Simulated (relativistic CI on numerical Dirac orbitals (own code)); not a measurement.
Radial Dirac CI calculation of Rn.

Command:

```sh
python run_levels.py task.json out
```

Input:

```
atom Rn  Z=86  charge=0  electrons=86
nucleus A=222  rms_radius_fm=5.6915
hamiltonian dirac-coulomb  breit=on  qed=on  c_scale=1.25
orbitals kli  potential=per-configuration
slater_scale 1
correlation none
mixing on
grid step=0.04 r_max=259.4
scf mixing=0.4 start=previous max_iterations=150 tolerance=2e-08 node_fill=0.05
configurations
  [Xe] 4f14 5d10 6s2 6p6
end
```

Output:

```
SCF 1: [Xe] 4f14 5d10 6s2 6p6
 iter      energy (Ha)   residual   last orbital (Ha)
    1    -22885.493182   2.30e-01     -0.20472
    2    -22885.806386   1.00e-01     -0.32528
    3    -22885.864961   4.41e-02     -0.37182
    4    -22885.876980   1.03e-02     -0.39571
    5    -22885.878907   1.26e-03     -0.39803
    6    -22885.878898   2.31e-04     -0.39677
    7    -22885.878960   1.69e-04     -0.39709
    8    -22885.878955   7.80e-05     -0.39704
    9    -22885.878950   7.31e-06     -0.39699
   10    -22885.878950   8.17e-08     -0.39698
   11    -22885.878950   1.04e-08     -0.39698
orbital energies (Ha): 5s -6.8271  5p1/2 -5.1609  5p3/2 -4.4913  5d3/2 -1.9433  5d5/2 -1.8410  6s -0.8432  6p1/2 -0.4684  6p3/2 -0.3970
configuration averages (Ha): Dirac-Coulomb, Breit, QED
  6p6                         -22885.878950   17.902986   14.988076
levels: no., configuration, term, J, E (cm-1), weight
   1 6p6                    1S   0                0.0  1.00
lowest total energy -22852.987888 Ha
end: converged
```

Against the reference input this run has: grid step 0.04, start potential previous, speed of light × 1.25. The reference run ends at -23552.057070 Ha with Breit and QED terms. With a changed speed of light or nuclear radius the levels are not those of the real ion, and the QED model is not rescaled.
